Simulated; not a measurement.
The numbers below are computed, except where a source is named.
The barium ion Ba3.5+, 52.5 electrons, occupied as [Kr] 4d10 5s2 5p(up 2.5, down 2) (fractional occupations, a model configuration).

Code: a radial shooting solver on a logarithmic mesh with Libxc functionals. Model: scalar-relativistic Kohn-Sham, PBEsol, spin-polarised, spherical densities, finite nucleus; Fermi nuclear charge, rms radius 4.8378 fm.

Energy parts (hartree):
| part | energy |
|---|---|
| total | -8129.2999 |
| kinetic | 8580.6810 |
| electron-nucleus | -19610.8678 |
| Hartree | 3094.1503 |
| exchange-correlation | -193.2634 |

Orbitals (lengths in bohr, moments of r in powers of bohr; r(max) is where P^2 peaks):
1s up: occ. 1; eigenvalue (hartree) -1369.735; r(max) 0.01643
1s down: occ. 1; eigenvalue (hartree) -1369.734; r(max) 0.01643
2s up: occ. 1; eigenvalue (hartree) -217.5413; r(max) 0.09291
2s down: occ. 1; eigenvalue (hartree) -217.5407; r(max) 0.09291
2p up: occ. 3; eigenvalue (hartree) -195.2413; r(max) 0.07464
2p down: occ. 3; eigenvalue (hartree) -195.2403; r(max) 0.07464
3s up: occ. 1; eigenvalue (hartree) -46.86745; r(max) 0.2665
3s down: occ. 1; eigenvalue (hartree) -46.86645; r(max) 0.2665
3p up: occ. 3; eigenvalue (hartree) -39.71714; r(max) 0.2607
3p down: occ. 3; eigenvalue (hartree) -39.71602; r(max) 0.2607
3d up: occ. 5; eigenvalue (hartree) -29.32120; r(max) 0.2151
3d down: occ. 5; eigenvalue (hartree) -29.32013; r(max) 0.2151
4s up: occ. 1; eigenvalue (hartree) -10.15103; r(max) 0.6248
4s down: occ. 1; eigenvalue (hartree) -10.14890; r(max) 0.6249
4p up: occ. 3; eigenvalue (hartree) -7.84213; r(max) 0.6534
4p down: occ. 3; eigenvalue (hartree) -7.83988; r(max) 0.6535
4d up: occ. 5; eigenvalue (hartree) -4.48767; r(max) 0.6948
4d down: occ. 5; eigenvalue (hartree) -4.48459; r(max) 0.6948
5s up: occ. 1; eigenvalue (hartree) -2.36092; r(max) 1.452
5s down: occ. 1; eigenvalue (hartree) -2.34508; r(max) 1.450
5p up: occ. 2.5; eigenvalue (hartree) -1.77316; r(max) 1.627
5p down: occ. 2; eigenvalue (hartree) -1.75684; r(max) 1.626

The highest occupied level is 5p down at -47.806 eV. Summed over all electrons, <r^2> = 35.65 bohr^2, which gives a Langevin (diamagnetic) susceptibility term of -28.2 x 10^-6 cm^3/mol.

Cost: the run behind this took 0.26 s of wall time on one thread (processor not recorded).
